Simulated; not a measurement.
Values are calculated unless marked as measured or tabulated.
All-electron atom: Er III in [Xe] 4f12. Level of theory: scalar-relativistic Kohn-Sham, PBE, spin-polarised, spherical densities, finite nucleus; open shells are filled with parallel spins first (spin-orbit coupling, left out, can overturn this in heavy ions); Fermi nuclear charge, rms radius 5.2516 fm (a radial shooting solver on a logarithmic mesh with Libxc functionals).

Local quantities along the radius. ELF = 1/(1 + alpha^2) is the electron localisation function; alpha = (tau - tau_W)/tau_unif compares the Pauli kinetic energy density with that of the uniform gas (summed over spins). tau is taken from the large components.

```
   r/bohr * ELF (the largest magnitude, 0.999, reaches the edge; | marks zero)
 0.001476 |                                                      *
 0.001952 |                                                      *
 0.002583 |                                                      *
 0.003418 |                                                      *
 0.004522 |                                                      *
 0.005984 |                                                      *
 0.007917 |                                                      *
  0.01039 |                                                     *
  0.01375 |                                                 *
  0.01819 |                                       *
  0.02407 |                      *
  0.03185 |                 *
  0.04214 |                            *
  0.05576 |                                       *
  0.07378 |                                     *
  0.09761 |                      *
   0.1281 |                     *
   0.1695 |                                    *
   0.2243 |                                     *
   0.2968 |              *
   0.3927 |                        *
   0.5196 |                                      *
   0.6875 |                              *
   0.9096 |                 *
    1.204 |                         *
     1.58 |                               *
     2.09 |                    *
    2.766 |   *
    3.659 *
    4.842 *
```

On this mesh the ELF has minima near r = 0.032, 0.11, 0.34, 0.91 bohr, which separate the shells, and maxima near 0.064 (0.74), 0.20 (0.74), 0.52 (0.72), 1.6 (0.59).

The run behind this took 0.26 s on one thread of Arm Neoverse V2. The host was shared with other jobs, which can slow a run.
